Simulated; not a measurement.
Reactions of C2H9AlSi (`C[SiH2][CH2][AlH2]`).

Calculated with an electronic-structure code (gas phase, PBE0-D4/def2-TZVP geometries, no zero-point term in ΔE). CCSD(T)/CBS is the MP2 limit (def2-TZVPP, def2-QZVPP) plus CCSD(T) − MP2 in def2-TZVPP, frozen cores. This one scheme is used for every species. DFT in def2-TZVPP. Triplets are unrestricted, without spin–orbit coupling. def2 core potentials past Kr. For Ga, In outer-core shells are correlated without core-valence functions, which leaves a few kJ/mol of doubt a bond. Scalar relativity is left out up to krypton. Each species was taken in one conformer, which may not be the lowest.

```
                                                                            reaction  PBE-D4 (eV)  B2PLYP (eV)  CCSD/CBS(def2) (eV)  PBE0-D4 (eV)
`C[SiH2][CH2][AlH2]` + `[OH][InH][Cl]` → `[AlH2][CH2][SiH3]` + `[CH3][In]([OH])[Cl]`         0.20         0.14                 0.15          0.22
             `C[SiH2][CH2][AlH2]` + `CN[SiH3]` → `C[SiH2]N(C)[SiH3]` + `[CH3][AlH2]`        -0.42        -0.49                -0.49         -0.43
                `C[SiH2][CH2][AlH2]` + `[OH][GaH2]` → `[AlH2][O][GaH2]` + `C[SiH2]C`        -1.35        -1.58                -1.51         -1.39
   `C[SiH2][CH2][AlH2]` + `O[SiH](O)[SiH3]` → `O[SiH]([SiH3])[O][AlH2]` + `C[SiH2]C`        -1.44        -1.66                -1.62         -1.49
                                          `C[SiH2][CH2][AlH2]` → `[CH3][AlH][SiH2]C`        -0.01         0.11                 0.14          0.04
                         `C[SiH2][CH2][AlH2]` + `FCS` → `C[SiH2]SCF` + `[CH3][AlH2]`        -0.53        -0.52                -0.50         -0.52
       `C[SiH2][CH2][AlH2]` + `FC1=N[SiH]1F` → `F[SiH2][CH2][AlH2]` + `C[SiH]1N=C1F`        -0.13        -0.16                -0.15         -0.13
                                            `C[SiH2][CH2][AlH2]` → `C[SiH](C)[AlH2]`         0.09         0.22                 0.22          0.12
                      `C[SiH2][CH2][AlH2]` → `[AlH2][CH2][SiH3]` + `[CH2]` (triplet)         5.02         4.83                 4.83          4.93
 `C[SiH2][CH2][AlH2]` + `CN([SiH3])[SiH3]` → `[AlH2][N]([SiH3])[SiH3]` + `CC[SiH2]C`        -1.23        -1.31                -1.33         -1.25
```

Question: Give the CCSD(T)/CBS values in the same order. (Estimate.)

Answer: the program gave: 0.14, -0.49, -1.48, -1.58, 0.14, -0.51, -0.15, 0.22, 4.95, -1.32 eV.

Largest T1 diagnostic: 0.015, for `[OH][InH][Cl]`.

Wall times of runs on species here (3 to 16 atoms): PBE-D4/def2-TZVPP single point (23 runs), 0.5 to 4.6 s each on 2 to 4 threads, plus one NVIDIA H100 GPU for one of the runs; PBE0-D4/def2-TZVP relaxation (23 runs), 2.4 to 69 s each on 2 to 4 threads, plus one NVIDIA H100 GPU for 2 of the runs; CCSD(T)/def2-QZVPP single point (4 runs), 4.3 s to 6.2 min each on 2 threads, plus one NVIDIA H100 GPU for 2 of the runs; PBE0-D4/def2-TZVP vibrational analysis (21 runs), 1.9 s to 3.6 min each on 2 to 4 threads, plus one NVIDIA H100 GPU for 2 of the runs. They ran on various AMD EPYC, Arm Neoverse and Intel Xeon processors (where recorded). Some hosts and some GPUs were shared, so the times are rough. The program was a development build.
